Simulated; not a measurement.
Start from `N[SiH2]C(=O)[SeH]` and change one atom or group to get `CC(=O)[SeH]`.

PBE0-D4/def2-TZVP geometries, multiplicity 1. Each molecule was computed in one conformer, which needn't be the lowest.

Scalar relativity is left out up to krypton.

```
                                          property  `N[SiH2]C(=O)[SeH]`
                LUMO energy (PBE0/def2-TZVPP) / eV                -1.32
               HOMO–LUMO gap (PBE/def2-TZVPP) / eV                 3.25
size of the dipole moment (ωB97M-V/def2-TZVPP) / D                 2.47
    size of the dipole moment (PBE/def2-TZVPP) / D                 2.37
           HOMO–LUMO gap (ωB97M-V/def2-TZVPP) / eV                 9.82
                 LUMO energy (PBE/def2-TZVPP) / eV                -2.30
```

**Question.** Give the same properties after the change, and the shifts. (Estimate.)

**Answer.** The calculation gave: 
```json
{"property": "LUMO energy (PBE0/def2-TZVPP) / eV", "`CC(=O)[SeH]`": "-0.75", "shift": "0.57"}
{"property": "HOMO–LUMO gap (PBE/def2-TZVPP) / eV", "`CC(=O)[SeH]`": "4.36", "shift": "1.11"}
{"property": "size of the dipole moment (ωB97M-V/def2-TZVPP) / D", "`CC(=O)[SeH]`": "3.10", "shift": "0.63"}
{"property": "size of the dipole moment (PBE/def2-TZVPP) / D", "`CC(=O)[SeH]`": "2.94", "shift": "0.57"}
{"property": "HOMO–LUMO gap (ωB97M-V/def2-TZVPP) / eV", "`CC(=O)[SeH]`": "11.03", "shift": "1.21"}
{"property": "LUMO energy (PBE/def2-TZVPP) / eV", "`CC(=O)[SeH]`": "-1.83", "shift": "0.47"}
```

With PBE0 the HOMO falls by 0.52 eV and the LUMO rises by 0.57 eV, so the gap widens by about 1.09 eV. PBE moves the HOMO by -0.64 eV and ωB97M-V by -0.57 eV. Dipoles are sizes alone; their direction can turn.

Spin–orbit coupling is left out; it splits and shifts lone-pair levels of the heavy atoms by tenths of an eV.

Positive LUMOs are unbound, so they and the gaps depend on the basis.

Wall times of runs on species here (8 to 10 atoms): PBE0-D4/def2-TZVPP single point (2 runs), 2.7 to 3.6 s each on 2 to 4 threads; wB97M-V/def2-TZVPP single point (2 runs), 8.5 to 14 s each on 2 to 4 threads; B97M-V/def2-TZVPP single point, 12 s on 2 threads; PBE0-D4/def2-TZVP relaxation (2 runs), 24 to 65 s each on 2 to 4 threads; PBE0-D4/def2-TZVP vibrational analysis, 2.4 min on 2 threads. They ran on Arm Neoverse V1 or Intel Xeon Platinum 8488C. The hosts were shared with other jobs. The program was a development build.
